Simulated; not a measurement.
Results of a calculation; reference values are marked as such.
Isoelectronic series with 25 electrons, all held in the configuration [Ar] 3d7, which need not be the ground one along the series. Level of theory: non-relativistic Kohn-Sham, r2SCAN, spin-polarised, spherical densities, point nucleus; open shells are filled with parallel spins first (spin-orbit coupling, left out, can overturn this in heavy ions); meta-GGA in the generalised Kohn-Sham scheme (a radial shooting solver on a logarithmic mesh with Libxc functionals). Total energies (hartree) and orbital eigenvalues (eV):

| ion | E (hartree) | 3d down | 3d up | 3p down |
|---|---|---|---|---|
| Au54+ | -15375.9796 | -5244.999 | -5272.936 | -5603.438 |
| Hg55+ | -15795.3576 | -5426.066 | -5454.450 | -5790.161 |
| Tl56+ | -16220.4029 | -5610.161 | -5638.991 | -5979.911 |
| Pb57+ | -16651.1157 | -5797.283 | -5826.559 | -6172.686 |
| Bi58+ | -17087.4958 | -5987.431 | -6017.154 | -6368.487 |
| Po59+ | -17529.5432 | -6180.606 | -6210.776 | -6567.314 |
| At60+ | -17977.2580 | -6376.808 | -6407.424 | -6769.167 |
| Rn61+ | -18430.6400 | -6576.037 | -6607.099 | -6974.045 |
| Fr62+ | -18889.6893 | -6778.292 | -6809.800 | -7181.948 |
| Ra63+ | -19354.4058 | -6983.573 | -7015.528 | -7392.877 |
| Ac64+ | -19824.7895 | -7191.880 | -7224.281 | -7606.831 |
| Th65+ | -20300.8404 | -7403.214 | -7436.061 | -7823.811 |
| Pa66+ | -20782.5584 | -7617.573 | -7650.866 | -8043.815 |
| U67+ | -21269.9436 | -7834.959 | -7868.698 | -8266.845 |
| Np68+ | -21762.9960 | -8055.370 | -8089.555 | -8492.900 |
| Pu69+ | -22261.7154 | -8278.806 | -8313.437 | -8721.979 |
| Am70+ | -22766.1020 | -8505.269 | -8540.346 | -8954.084 |

Run times: 17 timed runs behind this needed 0.07 to 2.6 s of wall time each (median 0.08 s), on one thread of Arm Neoverse V2. The hosts were shared with other jobs, which can slow a run.
